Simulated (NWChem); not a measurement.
|  | SMILES | formula | geometry optimised at |
|---|---|---|---|
| A | [NH]=[Mo](=[NH])([Cl])[Br] | MoN2H2BrCl | PBE0/def2-SVP |
| B | [OH][Pb][Cl] | PbHOCl, singlet | PBE-D3(BJ)/def2-SVP |
| C | [O]=[W]([Br])(=[O])[Cl] | WO2BrCl | PBE-D3(BJ)/def2-SVP |
| D | [Ge]([NH2])[Cl] | GeNH2Cl, singlet | PBE-D3(BJ)/def2-SVP |

Problem. Rank by dipole moment, lowest first, as NWChem gives it at MPW1K/def2-SVP; def2 core potentials past Kr. Flexible species stand in one conformer each, which need not be the lowest.

Solution. C (2.15 D), D (3.06 D), A (3.69 D), B (5.71 D)
